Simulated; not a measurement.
Consider the hydrogenolysis of a C–C bond: `CC#CC[SiH3]` + H₂ → `C#CC[SiH3]` + CH₄.

Calculated with an electronic-structure code (gas phase, PBE0-D4/def2-TZVP geometries, no zero-point term in ΔE). CBS: MP2 limit from def2 TZ/QZ plus the TZ coupled-cluster correction, frozen cores. This one scheme is used for every species. Functionals use def2-TZVPP. B3LYP here is the variant with VWN-RPA as its local correlation; programs differ in this. HSE06 is defined as in plane-wave codes.

(1) Is it downhill or uphill in electronic energy at CCSD(T)/CBS, and by how much? (Estimate.)

(2) What do these levels give: LDA (SPW92), PBE-QIDH, revPBE, BLYP, B3LYP, r2SCAN0, HSE06, BHLYP, CAM-B3LYP, LC-ωPBE, CCSD/def2-SVP, HF/CBS(def2)? (Estimate.)

Largest T1 diagnostic among the species: 0.012.

Results:

(1) Computed: Downhill: ΔE = -11.8 kcal/mol.

(2) The program gave: LDA (SPW92) -8.5, PBE-QIDH -11.0, revPBE -11.1, BLYP -12.4, B3LYP -12.5, r2SCAN0 -11.3, HSE06 -11.0, BHLYP -13.2, CAM-B3LYP -12.6, LC-ωPBE -11.5, CCSD/def2-SVP -12.1, HF/CBS(def2) -14.9 kcal/mol.

The D4 term adds +1.3 kcal/mol with B3LYP and +0.8 kcal/mol with PBE0; it sums over pairs of atoms, weighted by their polarisabilities, and B3LYP, whose exchange is more repulsive, gets the larger term. From BLYP to BHLYP (50 % exact exchange), in def2-TZVPP and without D4, ΔE moves by −0.8 kcal/mol. In def2-TZVPP, CCSD(T) changes the Hartree–Fock value by +3.0 kcal/mol (the triples alone add +0.7 kcal/mol) and MP2 changes it by +4.2 kcal/mol.

Wall-clock times of runs on species here (2 to 13 atoms): PBE0-D4/def2-TZVPP single point (4 runs), 0.05 to 3.2 s each; LC-wPBE/def2-TZVPP single point (2 runs), 2.1 to 2.6 s each; PBE0-D4/def2-TZVP relaxation (4 runs), 0.15 to 28 s each; PBE0-D4/def2-TZVP vibrational analysis (4 runs), 0.15 s to 3.1 min each. They ran on 2 to 4 threads of AMD EPYC 9R14 or Arm Neoverse V1 (where recorded). Some hosts were shared, and the program was a development build.
